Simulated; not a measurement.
Spin polarisation of the 5f11 shell in Fm3+. Start: [Rn] 5f(up 5.5, down 5.5); electrons of 5f are moved from spin down to spin up, other shells keep equal spins. Method: non-relativistic Kohn-Sham, r2SCAN, spin-polarised, spherical densities, point nucleus; meta-GGA in the generalised Kohn-Sham scheme; computed with a radial shooting solver on a logarithmic mesh with Libxc functionals.

moment (Bohr magnetons)  E - E(0) (eV)  e(5f up) (eV)  e(5f down) (eV)  6p down minus up (eV)  6s down minus up (eV)
0                                0.000        -43.504          -43.504                  0.000                  0.000
0.75                            -0.125        -43.830          -43.165                  0.243                  0.330
1.5                             -0.499        -44.146          -42.814                  0.486                  0.660
2.25                            -1.123        -44.449          -42.452                  0.729                  0.991
3                               -1.997        -44.741          -42.077                  0.973                  1.322

At moment 3 the spin-polarisation energy is -1.997 eV and the 5f exchange splitting 2.665 eV, that is 0.888 eV per Bohr magneton; E = -I m^2/4 would give I = 0.888 eV.

Cost: 5 timed runs behind this took 0.17 s of wall time each, on one thread (processor not recorded).
